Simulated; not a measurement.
Program: an electronic-structure code.

The input (input.yaml):

```yaml
crystal:
  periodic: [false, false, false]
  atoms:
    - { symbol: B, position_ang: [-0.750475, 0.472001, -0.006024] }
    - { symbol: O, position_ang: [0.218482, 0.565913, -0.984663] }
    - { symbol: C, position_ang: [1.413425, -0.188376, -0.941868] }
    - { symbol: O, position_ang: [-1.849512, 1.27875, -0.157194] }
    - { symbol: H, position_ang: [-1.762738, 1.817427, -0.966841] }
    - { symbol: C, position_ang: [-0.658063, -0.499936, 1.236394] }
    - { symbol: H, position_ang: [1.227779, -1.268011, -0.747467] }
    - { symbol: H, position_ang: [1.922012, -0.096519, -1.922857] }
    - { symbol: H, position_ang: [2.108883, 0.186506, -0.157419] }
    - { symbol: H, position_ang: [0.262057, -0.310609, 1.830672] }
    - { symbol: H, position_ang: [-0.599361, -1.561684, 0.910266] }
    - { symbol: H, position_ang: [-1.532392, -0.395259, 1.9069] }
basis:
  gaussian: { orbitals: def2-SVP }
hamiltonian:
  xc: pbe
  dispersion: d4
neb:
  order_check: false
  images: 9
  f_tol: 0.05
  max_iterations: 6
  final_atoms:
    - { symbol: B, position: [-1.19839849, 0.7282118, 0.77581139] }
    - { symbol: O, position: [0.09777451, -0.23605777, -1.35598875] }
    - { symbol: C, position: [1.49117729, 0.01117963, -1.34976832] }
    - { symbol: O, position: [-1.30766727, 1.76662372, 0.13663962] }
    - { symbol: H, position: [-0.35691609, 0.63014933, -1.40373098] }
    - { symbol: C, position: [-1.12199429, -0.53102991, 1.65115241] }
    - { symbol: H, position: [2.0076641, -0.95908801, -1.19816234] }
    - { symbol: H, position: [1.8592788, 0.43714424, -2.31388733] }
    - { symbol: H, position: [1.81299266, 0.69855397, -0.5301106] }
    - { symbol: H, position: [-0.09667618, -0.6514002, 2.05501556] }
    - { symbol: H, position: [-1.35298862, -1.42208851, 1.03465283] }
    - { symbol: H, position: [-1.83414939, -0.47199528, 2.4982755] }
  initial_path: idpp
```

Launched with:

```bash
$ dft run input.yaml --threads 2 --pin off --max-ram 3072MiB --backend cpu --events-out ev --progress --plain --runs-dir out
```

Task: What happens when this is run?

Result: The input was rejected before any iteration.

```
Error: 12 input errors — fix all and re-run
  1. invalid value for `neb.final_atoms`: atom 0 takes position alone, and under basis.gaussian position_ang alone
  2. invalid value for `neb.final_atoms`: atom 1 takes position alone, and under basis.gaussian position_ang alone
  3. invalid value for `neb.final_atoms`: atom 2 takes position alone, and under basis.gaussian position_ang alone
  4. invalid value for `neb.final_atoms`: atom 3 takes position alone, and under basis.gaussian position_ang alone
  5. invalid value for `neb.final_atoms`: atom 4 takes position alone, and under basis.gaussian position_ang alone
  6. invalid value for `neb.final_atoms`: atom 5 takes position alone, and under basis.gaussian position_ang alone
  7. invalid value for `neb.final_atoms`: atom 6 takes position alone, and under basis.gaussian position_ang alone
  8. invalid value for `neb.final_atoms`: atom 7 takes position alone, and under basis.gaussian position_ang alone
  9. invalid value for `neb.final_atoms`: atom 8 takes position alone, and under basis.gaussian position_ang alone
 10. invalid value for `neb.final_atoms`: atom 9 takes position alone, and under basis.gaussian position_ang alone
 11. invalid value for `neb.final_atoms`: atom 10 takes position alone, and under basis.gaussian position_ang alone
 12. invalid value for `neb.final_atoms`: atom 11 takes position alone, and under basis.gaussian position_ang alone
```

The PBE-D4/def2-SVP path search behind this (12 atoms in its input) lasted 0.02 s of wall time on 2 threads of AMD EPYC 9R45 (Zen 5). The host was shared, so the time is rough. The program was a development build.
